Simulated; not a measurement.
Input (B3LYP-D3(BJ)/def2-TZVP):

Input:
```yaml
crystal:
  periodic: [false, false, false]
  atoms:
    - {symbol: C, position_ang: [-1.95592432, 0.20958359, -0.29790772]}
    - {symbol: C, position_ang: [-0.47915434, 0.13496888, -0.14101113]}
    - {symbol: C, position_ang: [0.24878833, -0.68423633, 0.66154350]}
    - {symbol: C, position_ang: [1.64506569, -0.47968699, 0.55306410]}
    - {symbol: C, position_ang: [1.96031331, 0.49476313, -0.33283535]}
    - {symbol: S, position_ang: [0.55846375, 1.18551441, -1.05543101]}
    - {symbol: H, position_ang: [-2.31930206, 1.20804765, -0.05585697]}
    - {symbol: H, position_ang: [-2.43605027, -0.50853845, 0.36263170]}
    - {symbol: H, position_ang: [-2.24574003, -0.00976688, -1.32538586]}
    - {symbol: H, position_ang: [-0.19423628, -1.41541833, 1.31454820]}
    - {symbol: H, position_ang: [2.37474302, -1.03698558, 1.11293599]}
    - {symbol: H, position_ang: [2.92778505, 0.85960869, -0.61466362]}
basis:
  gaussian:
    orbitals: def2-TZVP
hamiltonian:
  xc: b3lyp
  dispersion: d3bj
relax: {f_tol: 0.002, max_steps: 150}
```

End of the output:

```
reference -16120.84911160 eV, -592.4302777473 hartree; 26, 26 occupied and 202, 202 virtual orbitals, 1435 factors
Total energy: -16121.41167555 eV, -592.4509515913 hartree
Atom 0 at    -1.964852     0.212611    -0.302154 Å, force    -0.000743    -0.000220    -0.000352 eV/Å
Atom 1 at    -0.480018     0.142468    -0.149728 Å, force     0.000563    -0.000874    -0.001383 eV/Å
Atom 2 at     0.250472    -0.679441     0.661077 Å, force    -0.000743     0.000781    -0.000602 eV/Å
Atom 3 at     1.655907    -0.479010     0.556006 Å, force     0.000637     0.000549     0.000594 eV/Å
Atom 4 at     1.980023     0.497273    -0.337309 Å, force    -0.000434    -0.001561    -0.000921 eV/Å
Atom 5 at     0.571312     1.177968    -1.056529 Å, force     0.000793     0.001559     0.001544 eV/Å
Atom 6 at    -2.353718     1.199187    -0.040268 Å, force     0.000289    -0.000292     0.000137 eV/Å
Atom 7 at    -2.436785    -0.518908     0.353937 Å, force     0.000133    -0.000163     0.000201 eV/Å
Atom 8 at    -2.278454    -0.002631    -1.326100 Å, force     0.000093    -0.000053     0.000402 eV/Å
Atom 9 at    -0.206790    -1.408638     1.315645 Å, force    -0.000203     0.000121     0.000505 eV/Å
Atom 10 at     2.389203    -1.036900     1.120326 Å, force    -0.000213    -0.000146     0.000380 eV/Å
Atom 11 at     2.958452     0.853876    -0.613271 Å, force    -0.000173     0.000300    -0.000506 eV/Å
Dipole moment:    -0.090614    -0.075993     0.065646 e Å
```
